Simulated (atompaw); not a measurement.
## Pseudopotential generation for U: PAW (atompaw), PBEsol, scalar-relativistic.

U (Z = 92), PAW, made with atompaw 4.2.0.5 (PBEsol, scalar-relativistic). Core [Xe] 4f14 5d10, reference 5f2 6s2 6p6 6d2 7s2 7p0. Waves: 6s (bound): rc 1.65 bohr; 7s (bound): rc 3.00 bohr; 6p (bound): rc 2.95 bohr; 7p (bound, empty): rc 3.00 bohr; 6d (bound): rc 3.00 bohr; 6d channel at 0.7 Ry: rc 3.00 bohr; 5f (bound): rc 3.00 bohr; 5f channel at 4.1 Ry: rc 3.00 bohr. Local part: bessel scheme, radius 2.75 bohr. Core correction: smooth core density matched at 2.60 bohr. Augmentation charge: besselshape compensation charge, radius 2.30 bohr; PAW radius 3.00 bohr; waves and projectors: modrrkj vanderbiltortho.

**Question.** Estimate the cutoffs (Ry, on a coarse ladder) from which the occupation-weighted sum of valence levels, in a spherical-Bessel basis at the reference potential, stays within 10 and 1 mRy of its value at 400 Ry.

**Answer.** 18 Ry and 35 Ry.

**Question.** What does a ghost test show?

**Answer.** No extra level below or beside the all-electron valence levels (s, p, d, f tested).

**Question.** Is the overlap operator S = 1 + Σ q|β⟩⟨β| positive definite (Bessel basis up to 400 Ry)?

**Answer.** Yes: its lowest eigenvalue is 0.07 (d channel).

**Question.** Which valence shell sets the plane-wave cutoff?

**Answer.** 6s: its level needs 30 Ry to come within 1 mRy, against 15 Ry for 5f.

Run time: the atompaw run behind this needed 25 s of wall time on one thread (processor not recorded).
